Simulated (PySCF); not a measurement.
# Computed properties of Cl₃FTi, SMILES [Cl][Ti]([Cl])([Cl])[F], multiplicity 1

Cl₃FTi, SMILES [F][Ti]([Cl])([Cl])[Cl], multiplicity 1. The structure is a stationary point at ωB97X-D3(BJ)/def2-SVP. The multiplicity is an assumed one; other spin states were not compared. Other conformers were not sampled. All values are computed for the isolated molecule unless a solvent is named; none is compared with measurement here.

**Structure.** The optimised structure has C3v symmetry. All 9 harmonic modes at ωB97X-D3(BJ)/def2-SVP (PySCF) are real, so it is a minimum. With heavy atoms numbered as in [F:1][Ti:2]([Cl:3])([Cl:4])[Cl:5], the shortest bond between them is F1–Ti2 at 1.713 Å and the longest Ti2–Cl3 at 2.152 Å.

**Vibrations.** The strongest infrared lines (harmonic, unscaled, degenerate partners summed) lie at 527 cm⁻¹ (358 km/mol, Ti 56 %, Cl 43 %), 834 cm⁻¹ (182 km/mol, F 68 %, Ti 32 %), 431 cm⁻¹ (11 km/mol, Cl 83 %, Ti 11 %). The softest mode is at 124 cm⁻¹ and the zero-point energy is 4.4 kcal/mol.

**Electronic structure.** M06-2X/def2-TZVP (PySCF) places the frontier levels at -10.97 and -2.48 eV, a gap of 8.49 eV, and gives a dipole moment of 0.32 D and a mean polarisability of 69.0 bohr³. PBE/def2-TZVP (PySCF) at the same geometry gives -8.27 and -4.39 eV, so its gap is 4.61 eV narrower. An orbital gap is neither the optical nor the fundamental gap.

**Excitations.** TDDFT-M06-2X/def2-SVPD (PySCF) has S1 at 4.99 eV (249 nm, f = 0.015, weak); the most intense of the 10 singlets computed lies at 5.26 eV (f = 0.04). Strengths of degenerate partners are summed. T1 (TDA) is at 4.65 eV. TDDFT-PBE/def2-SVPD (PySCF) puts S1 at 3.89 eV. No vertical singlet excitation falls in the visible range (under 3.1 eV).

**NMR.** GIAO shifts at PBE0/pcSseg-1 (PySCF) (non-relativistic, atoms alike by connectivity averaged): ¹⁹F at 413.9 ppm against CFCl3.
